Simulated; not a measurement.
Reactions of `C#CCOCF`.

Calculated with an electronic-structure code (gas phase, PBE0-D4/def2-TZVP geometries, no zero-point term in ΔE). CCSD(T)/CBS is the MP2 limit (def2-TZVPP, def2-QZVPP) plus CCSD(T) − MP2 in def2-TZVPP, frozen cores. This one scheme is used for every species. Functionals use def2-TZVPP. For Ge outer-core shells are correlated without core-valence functions, which leaves a few kJ/mol of doubt a bond. Scalar relativity is left out up to krypton. One conformer a species, not always the lowest.

| reaction | ωB97X-V (kJ/mol) | CCSD(T)/CBS(def2) (kJ/mol) |
| --- | --- | --- |
| `C#CCOCF` + `OC(F)[SiH3]` → `FCOC(F)[SiH3]` + `C#CCO` | 5 | 5 |
| `C#CCOCF` + `CBN` → `CBNCF` + `C#CCO` | 4 | 2 |
| `C#CCOCF` + `C#CN` → `C#CCNC#C` + `OCF` | -9 | -12 |
| `C#CCOCF` + `[OH][GeH2][SiH3]` → `C#C[O][GeH2][SiH3]` + `COCF` | 43 | 54 |
| `C#CCOCF` + CH₃OH → `C#CCOC` + `OCF` | 0 | 0 |
| `C#CCOCF` + `SS` → `C#CSS` + `COCF` | 13 | 12 |

Largest T1 diagnostic: 0.014, for `C#CSS`.

Wall-clock times of runs on species here: PBE0-D4/def2-TZVP vibrational analysis (12 runs), 11 s to 4 min each. They ran on 2 to 4 threads of various Arm Neoverse processors (where recorded). Some shared hosts; development build.
